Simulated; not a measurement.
Gas-phase electronic energies from the program, PBE0-D4/def2-TZVP geometries. CCSD(T)/CBS adds triple-zeta CCSD(T) − MP2 to the extrapolated MP2 energy (def2 sets, frozen cores). Functionals use def2-TZVPP. HSE06 is defined as in plane-wave codes. Each species was taken in one conformer, which may not be the lowest. Close contacts that the SMILES don't draw, and that count in the energies: O···B 1.66 Å in `BC(O)O`; B···O 1.72 Å in `BOC(B)O`.

Consider the ligand exchange at a B–N bond: `BNC(=O)S` + `BC(O)O` → `BOC(B)O` + `NC(=O)S`.

Task: Is it downhill or uphill in electronic energy at CCSD(T)/CBS, and by how much? (Best estimate.)

Result: the program gave: Uphill: ΔE = +0.06 eV.

Task: What do these levels give: revPBE-D4, PBE-QIDH, BLYP, HSE06, MP2/def2-TZVPP, HF/CBS(def2)? (An estimate is asked.)

Result: the program gave: revPBE-D4 0.12, PBE-QIDH 0.08, BLYP 0.05, HSE06 0.09, MP2/def2-TZVPP 0.09, HF/CBS(def2) -0.11 eV.

Largest T1 diagnostic among the species: 0.016.

In def2-TZVPP, CCSD(T) changes the Hartree–Fock value by +0.19 eV (the triples alone add +0.03 eV) and MP2 changes it by +0.19 eV. Leaving LDA and LC-ωPBE aside and taking each functional with its dispersion term where it has one, the values, not all of them listed here, spread over 0.14 eV, from BHLYP-D4 to PBE-D4.

Wall-clock times of runs on species here (7 to 11 atoms): revPBE-D4/def2-TZVPP single point (4 runs), 1.4 to 2.1 s each; PBE0-D4/def2-TZVP vibrational analysis (4 runs), 62 s to 1.9 min each. They ran on 2 to 4 threads of various Arm Neoverse and Intel Xeon processors. The hosts were shared with other jobs. The program was a development build.
